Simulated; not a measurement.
All-electron atom: neutral hafnium in [Xe] 4f14 6s2 5d(up 1.25, down 0.75) (fractional occupations, a model configuration).

Method: scalar-relativistic Kohn-Sham, PBE, spin-polarised, spherical densities, point nucleus; computed with a radial shooting solver on a logarithmic mesh with Libxc functionals.

Energy parts (Ry):
part                       energy
total                 -30156.4366
kinetic                33046.7421
electron-nucleus      -74400.5962
Hartree                11812.5665
exchange-correlation    -615.1491

Orbitals (lengths in bohr, moments of r in powers of bohr; r(max) is where P^2 peaks):
\begin{tabular}{lrrrrr}
orbital & occ. & eigenvalue (Ry) & <r^2> & r(max) & <r> \\ \hline
1s up & 1 & -4798.611 & 0.0004949 & 0.01190 & 0.01898 \\
1s down & 1 & -4798.611 & 0.0004949 & 0.01190 & 0.01898 \\
2s up & 1 & -820.6454 & 0.007639 & 0.06805 & 0.08037 \\
2s down & 1 & -820.6444 & 0.007639 & 0.06805 & 0.08037 \\
2p up & 3 & -720.5153 & 0.006284 & 0.05567 & 0.07173 \\
2p down & 3 & -720.5146 & 0.006284 & 0.05567 & 0.07172 \\
3s up & 1 & -186.9862 & 0.04976 & 0.1921 & 0.2086 \\
3s down & 1 & -186.9862 & 0.04976 & 0.1921 & 0.2086 \\
3p up & 3 & -157.0779 & 0.05041 & 0.1898 & 0.2085 \\
3p down & 3 & -157.0778 & 0.05041 & 0.1898 & 0.2085 \\
3d up & 5 & -121.7026 & 0.04187 & 0.1546 & 0.1890 \\
3d down & 5 & -121.7021 & 0.04187 & 0.1546 & 0.1890 \\
4s up & 1 & -37.67121 & 0.2475 & 0.4373 & 0.4682 \\
4s down & 1 & -37.67067 & 0.2475 & 0.4373 & 0.4682 \\
4p up & 3 & -27.86123 & 0.2818 & 0.4582 & 0.4976 \\
4p down & 3 & -27.86076 & 0.2818 & 0.4582 & 0.4976 \\
4d up & 5 & -15.18958 & 0.3323 & 0.4710 & 0.5352 \\
4d down & 5 & -15.18894 & 0.3323 & 0.4710 & 0.5352 \\
4f up & 7 & -1.23793 & 0.5966 & 0.4546 & 0.6778 \\
4f down & 7 & -1.23522 & 0.5941 & 0.4546 & 0.6767 \\
5s up & 1 & -4.93037 & 1.451 & 1.016 & 1.135 \\
5s down & 1 & -4.91929 & 1.448 & 1.015 & 1.134 \\
5p up & 3 & -2.62179 & 2.053 & 1.160 & 1.343 \\
5p down & 3 & -2.60598 & 2.048 & 1.159 & 1.341 \\
5d up & 1.25 & -0.20690 & 7.831 & 1.692 & 2.498 \\
5d down & 0.75 & -0.18723 & 8.099 & 1.690 & 2.532 \\
6s up & 1 & -0.38267 & 13.46 & 2.894 & 3.435 \\
6s down & 1 & -0.36738 & 13.73 & 2.910 & 3.467 \\
\end{tabular}

The highest occupied level is 5d down at -2.547 eV. Summed over all electrons, <r^2> = 72.98 bohr^2, which gives a Langevin (diamagnetic) susceptibility term of -57.8 x 10^-6 cm^3/mol. The density falls to 0.001 e/bohr^3 at r = 4.99 bohr. Spin moment in Bohr magnetons: 0.5.

Time and hardware: the run behind this needed 0.38 s of wall time on one thread (processor not recorded).
